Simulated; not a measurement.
The numbers below are computed, except where a source is named.
U I, 92 electrons, occupied as [Rn] 5f1 6d1 7s2 7p2 (not the ground configuration). Level of theory: Dirac Kohn-Sham, PBE, spin-unpolarised, spherical densities, point nucleus; open shells fill j = l - 1/2 first (a radial shooting solver on a logarithmic mesh with Libxc functionals).

Normalised radial functions P(r) = r R(r) (large component), r in bohr:

```
   r/bohr * 6p3/2 (the largest magnitude, 0.881, reaches the edge; | marks zero)
0.0006412                             *
0.0007524                             *
0.0008901                             *
 0.001045                             *
 0.001226                             *
 0.001438                             *
 0.001688                             *
 0.001981                             *
 0.002343                             *
  0.00275                             *
 0.003227                             *
 0.003787                             *
 0.004444                             |*
 0.005215                             |*
 0.006169                             |*
 0.007239                             |*
 0.008496                             | *
  0.00997                             | *
   0.0117                             | *
  0.01373                             |  *
  0.01624                             |   *
  0.01906                             |   *
  0.02237                             |    *
  0.02625                             |    *
   0.0308                             |    *
  0.03644                             |    *
  0.04276                             |   *
  0.05018                             |  *
  0.05888                             |*
   0.0691                           * |
  0.08109                         *   |
  0.09592                       *     |
   0.1126                      *      |
   0.1321                       *     |
    0.155                          *  |
   0.1819                             |*
   0.2135                             |     *
   0.2525                             |         *
   0.2963                             |         *
   0.3478                             |     *
   0.4081                            *|
   0.4789                     *       |
   0.5665               *             |
   0.6648               *             |
   0.7802                    *        |
   0.9156                             |*
    1.074                             |           *
    1.261                             |                    *
    1.492                             |                          *
     1.75                             |                          *
    2.054                             |                      *
     2.41                             |                *
    2.829                             |          *
    3.319                             |     *
    3.927                             |  *
    4.608                             |*
    5.407                             *
    6.346                             *
    7.447                             *
    8.739                             *
    10.34                             *
    12.13                             *
    14.24                             *
```

6p3/2: eigenvalue -28.954 eV, 4 radial nodes at r = 0.0623, 0.175, 0.401, 0.908 bohr, <r> = 1.79 bohr, 90 % of the charge inside 2.56 bohr.

Time and hardware: the run behind this took 0.21 s of wall time on one thread of Intel Xeon Platinum 8375C. The host was shared with other jobs, which can slow a run.
